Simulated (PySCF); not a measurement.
## 17O chemical shifts

- shieldings: GIAO PBE0/pcSseg-1
- coordinates at the GFN2-xTB level
- code: PySCF 2.14.0 with density-fitted response routines
- single conformer, gas phase, non-relativistic Hamiltonian, averaged over atoms made equivalent by symmetry, fast rotation or ring inversion

Shieldings were converted by a linear fit to measured shifts: 17O (scatter 10.7 ppm rms, 12.2 ppm with the 3 outliers that the fit left out vs liquid water, solution or neat liquid). Occasional misses reach two or three times the rms, and more in compound classes unlike the fitted ones.

Problem. Give the 17O shifts of `C=C[Si@@H](O)[Si@](F)([SiH3])O[SiH3]`, `C[Si@@H]1O[SiH2]CC(=O)O1`, `O=CO[Si](O)(O)S[SiH3]`, `C=C[Si@@H](O)N(C)C/C=N/C`, `C#C[SiH2]O[Si@H](O)OC`.

Solution. 
```
                                                            compound                                       environment  δ (ppm)
[CH2:1]=[CH:2][Si@@H:3]([OH:4])[Si@:5]([F:6])([SiH3:7])[O:8][SiH3:9]                         O8: oxygen bonded to 2 Si     18.8
[CH2:1]=[CH:2][Si@@H:3]([OH:4])[Si@:5]([F:6])([SiH3:7])[O:8][SiH3:9]                        O4: oxygen bonded to Si, H    -34.0
            [CH3:1][Si@@H:2]1[O:3][SiH2:4][CH2:5][C:6](=[O:7])[O:8]1                               O7: carbonyl oxygen    414.2
            [CH3:1][Si@@H:2]1[O:3][SiH2:4][CH2:5][C:6](=[O:7])[O:8]1  O8: oxygen bonded to C, Si, in a 6-membered ring    164.3
            [CH3:1][Si@@H:2]1[O:3][SiH2:4][CH2:5][C:6](=[O:7])[O:8]1   O3: oxygen bonded to 2 Si, in a 6-membered ring     12.1
                [O:1]=[CH:2][O:3][Si:4]([OH:5])([OH:6])[S:7][SiH3:8]                               O1: carbonyl oxygen    368.1
                [O:1]=[CH:2][O:3][Si:4]([OH:5])([OH:6])[S:7][SiH3:8]                        O3: oxygen bonded to C, Si    187.2
                [O:1]=[CH:2][O:3][Si:4]([OH:5])([OH:6])[S:7][SiH3:8]                 O5/6: oxygen bonded to Si, H (×2)     23.9
                                            C=C[Si@@H](O)N(C)C/C=N/C                            oxygen bonded to Si, H     -3.6
               [CH:1]#[C:2][SiH2:3][O:4][Si@H:5]([OH:6])[O:7][CH3:8]                         O4: oxygen bonded to 2 Si     22.6
               [CH:1]#[C:2][SiH2:3][O:4][Si@H:5]([OH:6])[O:7][CH3:8]                        O6: oxygen bonded to Si, H     14.4
               [CH:1]#[C:2][SiH2:3][O:4][Si@H:5]([OH:6])[O:7][CH3:8]                        O7: oxygen bonded to C, Si    -11.2
```

Run times: 5 timed runs behind this (PBE0/pcSseg-1 NMR shielding; inputs of 14 to 24 atoms) needed 29 s to 2.1 min of wall time each (median 72 s), on one thread of Arm Neoverse N1 or Arm Neoverse V1. The hosts were shared with other jobs.
